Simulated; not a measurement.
Reactions of `B[SiH2]OCC`.

Computed with an electronic-structure code on PBE0-D4/def2-TZVP structures; ΔE is electronic, products minus reactants. CCSD(T)/CBS adds triple-zeta CCSD(T) − MP2 to the extrapolated MP2 energy (def2 sets, frozen cores). This one scheme is used for every species. Functionals use def2-TZVPP. Elements past krypton have def2 core potentials. For Br, Te outer-core shells are correlated without core-valence functions, which leaves a few kJ/mol of doubt a bond. Scalar relativity is left out up to krypton. Each species was taken in one conformer, which may not be the lowest.

```tsv
reaction	PBE0-D4 (kcal/mol)
`B[SiH2]OCC` + `C=CS` → `BSC=C` + `CCO[SiH3]`	-32.0
`B[SiH2]OCC` + `CCN` → `BNCC` + `CCO[SiH3]`	-43.3
`B[SiH2]OCC` + `C[SiH2]N` → `B[SiH2][SiH](C)N` + `CCO`	14.0
`B[SiH2]OCC` + HBr → `B[SiH2]Br` + `CCO`	-3.6
`B[SiH2]OCC` + `CC(=O)O` → `BOC(C)=O` + `CCO[SiH3]`	-29.7
`B[SiH2]OCC` → `BO[SiH](C)C`	-71.6
`B[SiH2]OCC` + `O=C[Te][SiH3]` → `CC(=O)[Te][SiH3]` + `B[SiH2]OC`	-5.2
`B[SiH2]OCC` + `OB[SiH2][AlH2]` → `BOB[SiH2][AlH2]` + `CCO[SiH3]`	-32.6
`B[SiH2]OCC` + `C=O` → `B[SiH2]C=O` + `CCO`	22.0
`B[SiH2]OCC` + `BO` → `BOCC` + `B[SiH2]O`	-0.9
```

**Question.** Give the CCSD(T)/CBS values in the same order. (Best estimate.)

**Answer.** Computed: -32.5, -44.1, 18.9, -2.2, -32.3, -73.3, -5.1, -33.4, 24.7, -1.1 kcal/mol.

Largest T1 diagnostic: 0.017, for `BOB[SiH2][AlH2]`.

Wall times of runs on species here (2 to 15 atoms): PBE0-D4/def2-TZVPP single point (24 runs), 0.35 to 3.7 s each; PBE0-D4/def2-TZVP vibrational analysis (20 runs), 3.5 s to 3.8 min each. They ran on 2 to 4 threads of various AMD EPYC, Arm Neoverse and Intel Xeon processors (where recorded). Some hosts were shared, so the times are rough. The program was a development build.
